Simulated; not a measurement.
Reactions of C$_{2}$H$_{5}$FGeO (`C[C](=O)[GeH2][F]`).

Program: an electronic-structure code. Geometries: PBE0-D4/def2-TZVP. ΔE: electronic, gas phase. CCSD(T)/CBS is the MP2 limit (def2-TZVPP, def2-QZVPP) plus CCSD(T) − MP2 in def2-TZVPP, frozen cores. This one scheme is used for every species. DFT in def2-TZVPP. For Ge outer-core shells are correlated without core-valence functions, which leaves a few kJ/mol of doubt a bond. Scalar relativity is left out up to krypton. Each species was taken in one conformer, which may not be the lowest.

```csv
reaction,PBE0-D4 (kcal/mol),PBE-D4 (kcal/mol),ωB97M-V (kcal/mol)
`C[C](=O)[GeH2][F]` → `O/C(F)=[CH]\[GeH3]`,29.9,31.3,31.0
`C[C](=O)[GeH2][F]` + `[SiH3]Cl` → `[F][GeH2][SiH2]Cl` + `CC=O`,-7.3,-6.7,-5.4
`C[C](=O)[GeH2][F]` + `OC(F)O[SiH2]F` → `O[CH](F)[GeH2][F]` + `CC(=O)O[SiH2]F`,-7.2,-6.9,-7.2
`C[C](=O)[GeH2][F]` + `C=CCO` → `C=CCOC(C)=O` + `[F][GeH3]`,-14.8,-13.3,-15.1
`C[C](=O)[GeH2][F]` + `CC(O)Cl` → `C[CH](Cl)[GeH2][F]` + `CC(=O)O`,-24.1,-22.3,-24.2
`C[C](=O)[GeH2][F]` → `[F][GeH]1[CH2]C[O]1`,-9.3,-6.4,-8.9
`C[C](=O)[GeH2][F]` → `F[CH2][GeH]1[CH2][O]1`,47.8,46.8,49.9
`C[C](=O)[GeH2][F]` + `OC(F)(F)F` → `[F][GeH2][O]C(F)(F)F` + `CC=O`,-12.5,-10.9,-14.4
`C[C](=O)[GeH2][F]` + `BO` → `BOC(C)=O` + `[F][GeH3]`,-4.1,-2.3,-4.5
`C[C](=O)[GeH2][F]` + `BCS` → `BC[S][GeH2][F]` + `CC=O`,-18.5,-17.1,-18.0
```

**Question.** Give the CCSD(T)/CBS values in the same order. (Best estimate.)

**Answer.** Computed: 32.2, -5.6, -6.8, -13.6, -24.4, -10.5, 47.9, -14.2, -3.0, -18.4 kcal/mol.

Largest T1 diagnostic: 0.015, for `BOC(C)=O`.

Wall times of runs on species here (5 to 15 atoms): PBE-D4/def2-TZVPP single point (22 runs), 0.75 to 6 s each on 2 to 4 threads, plus one NVIDIA H100 GPU for one of the runs; CCSD(T)/def2-TZVPP single point (22 runs), 2.5 s to 7.8 min each on 2 to 4 threads, plus one NVIDIA H100 GPU for 3 of the runs. They ran on various AMD EPYC, Arm Neoverse and Intel Xeon processors (where recorded). Some hosts and some GPUs were shared with other jobs. The program was a development build.
